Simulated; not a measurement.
Species: Md82+. Configuration: [Ar] 3d1. Method: scalar-relativistic Kohn-Sham, exchange-only LDA, spin-polarised, spherical densities, point nucleus; open shells are filled with parallel spins first (spin-orbit coupling, left out, can overturn this in heavy ions); computed with a radial shooting solver on a logarithmic mesh with Libxc functionals.

Normalised radial functions P(r) = r R(r), r in bohr:

| r | 3d down |
|---|---|
| 0.001257 | 0.0003 |
| 0.001585 | 0.0006 |
| 0.001999 | 0.0011 |
| 0.002501 | 0.0020 |
| 0.003154 | 0.0037 |
| 0.003977 | 0.0068 |
| 0.005016 | 0.0124 |
| 0.006326 | 0.0224 |
| 0.007978 | 0.0403 |
| 0.01006 | 0.0719 |
| 0.01269 | 0.1266 |
| 0.016 | 0.2187 |
| 0.02018 | 0.3688 |
| 0.02545 | 0.6027 |
| 0.03209 | 0.9467 |
| 0.04015 | 1.3954 |
| 0.05063 | 1.9592 |
| 0.06386 | 2.5402 |
| 0.08053 | 2.9801 |
| 0.1016 | 3.0845 |
| 0.1281 | 2.7282 |
| 0.1615 | 1.9808 |
| 0.2037 | 1.1216 |
| 0.2569 | 0.4640 |
| 0.324 | 0.1292 |
| 0.4086 | 0.0218 |
| 0.5152 | 0.0020 |
| 0.6498 | 0.0001 |

3d down (empty): eigenvalue -11267.5 eV, 0 radial nodes, <r> = 0.113 bohr, 90 % of the charge inside 0.173 bohr.

The run behind this took 0.14 s of wall time on one thread (processor not recorded).
